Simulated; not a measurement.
Reactions of C9H8O2, SMILES `O=CC=C(O)c1ccccc1`.

Isolated molecules relaxed with PBE0-D4/def2-TZVP; ΔE leaves out vibrations. CCSD(T)/CBS is the MP2 limit (def2-TZVPP, def2-QZVPP) plus CCSD(T) − MP2 in def2-TZVPP, frozen cores. This one scheme is used for every species, atoms too. For atomizations the MP2-based limit and the directly extrapolated one differ by several kJ/mol either way, and by 10 to 25 for some Ge, Se and Sn compounds, so smaller differences from it don't rank the levels. Double bonds are as drawn, so ΔE can hold a change between cis and trans. Functionals use def2-TZVPP. Open shells (•) are unrestricted, without spin–orbit coupling. Spin–orbit coupling would lower the free atoms: a little for C, O. Bonds to Ge are less sure, by a few kJ/mol each and by 10 to 20 or more in all where they break to atoms, as the def2 sets lack core-valence functions. Scalar relativity is left out up to krypton. One conformer a species, not always the lowest.

| reaction | CCSD(T)/CBS(def2) (kJ/mol) |
| --- | --- |
| `O=C/C=C(\O)c1ccccc1` + CH₃OH → `CO/C(O)=C/C=O` + benzene | 47 |
| `O=C/C=C(\O)c1ccccc1` + H₂ → `O=C/C=C\O` + benzene | -20 |
| `O=C/C=C(\O)c1ccccc1` + `C[NH][GeH3]` → `C[N]([GeH3])c1ccccc1` + `O=C/C=C\O` | 28 |
| `O=C/C=C(\O)c1ccccc1` → 9 C• + 8 H• + 2 O• | 9150 |
| `O=C/C=C(\O)c1ccccc1` + `[SiH3][NH][GeH3]` → `[SiH3][N]([GeH3])c1ccccc1` + `O=C/C=C\O` | ? |
| `O=C/C=C(\O)c1ccccc1` + `CC(C)C=O` → `CC(C)C(=O)/C=C(\O)c1ccccc1` + `C=O` | ? |

(1) Fill in the missing values. (Best estimate.)

Largest T1 diagnostic: 0.018, for `O=C/C=C\O`.

## Answers

(1) The program gave: `O=C/C=C(\O)c1ccccc1` + `[SiH3][NH][GeH3]` → `[SiH3][N]([GeH3])c1ccccc1` + `O=C/C=C\O`: +43.8 kJ/mol; `O=C/C=C(\O)c1ccccc1` + `CC(C)C=O` → `CC(C)C(=O)/C=C(\O)c1ccccc1` + `C=O`: +7.7 kJ/mol.

Wall-clock times of runs on species here (2 to 28 atoms): PBE0-D4/def2-TZVPP single point (13 runs), 0.05 to 8.5 s each on 2 to 11 threads, plus one NVIDIA H100 GPU for 4 of the runs; PBE0-D4/def2-TZVP vibrational analysis (8 runs), 0.15 s to 5 min each on 2 to 4 threads. They ran on various AMD EPYC, Arm Neoverse and Intel Xeon processors (where recorded). Some hosts and some GPUs were shared with other jobs. The program was a development build.
